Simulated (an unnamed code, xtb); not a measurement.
## Relative energy of two isomers of C4H2BrClF2

Structure a is `FC(F)(Br)C#CCCl`, a singlet and structure b is `FC1=C(Cl)[C@](F)(Br)C1`, a singlet. Both are isolated molecules in the gas phase, relaxed with B3LYP/def2-SVP.

**Question.** Estimate which is lower in electronic energy at CCSD(T)/def2-SVP + ΔMP2/def2-TZVPP, and by roughly how much.

**Answer.** The CCSD(T)/def2-SVP + ΔMP2/def2-TZVPP calculation puts structure b lower, by 11.0 kcal/mol.

Level by level:

| level | geometry | E(b) − E(a) (kcal/mol) | departure from the last row (kcal/mol) | job, with rough time for the two |
| --- | --- | --- | --- | --- |
| GFN2-xTB | GFN2-xTB | −14.3 | −3.3 | optimisation |
| HF/STO-3G | GFN2-xTB | −19.1 | −8.1 | single point, 0.6 s |
| r2SCAN-D4/def2-SVP | GFN2-xTB | −14.8 | −3.8 | single point, 4.8 s |
| B3LYP/def2-SVP | B3LYP/def2-SVP | −9.8 | +1.2 | optimisation, 32 s |
| HF/def2-SVP | B3LYP/def2-SVP | −5.7 | +5.3 | part of the CCSD(T) run |
| MP2/def2-SVP | B3LYP/def2-SVP | −10.0 | +1.0 | part of the CCSD(T) run |
| CCSD(T)/def2-SVP | B3LYP/def2-SVP | −10.2 | +0.9 | single point |
| CCSD(T)/def2-SVP + ΔMP2/def2-TZVPP | B3LYP/def2-SVP | −11.0 |  | single point, 1.8 min |

As drawn, b has 1 C=C, 1 C–C in place of 1 C≡C. Structure a has no ring, b a 4-membered ring.

None of the levels shown reverses the order. The largest departure from CCSD(T)/def2-SVP + ΔMP2/def2-TZVPP is that of HF/STO-3G, 8.1 kcal/mol. The last row adds to CCSD(T) the change of the MP2 difference between the two basis sets, here −0.9 kcal/mol.

With thermal terms from frequencies at re-optimised GFN2-xTB minima (ideal gas, soft modes damped towards free rotors, one conformer each, 298.15 K, 1 atm): the zero-point term adds +1.5 kcal/mol; ΔH is −10.3 and ΔG −8.0 kcal/mol.

The correlated steps freeze 20 core orbitals; the filled d shell of Br is correlated, in a basis made for valence electrons. Mirror images aren't counted in ΔG. Programs: unnamed code, xtb 6.7.1; the last row on 4 threads of Arm Neoverse V1 on a shared host.
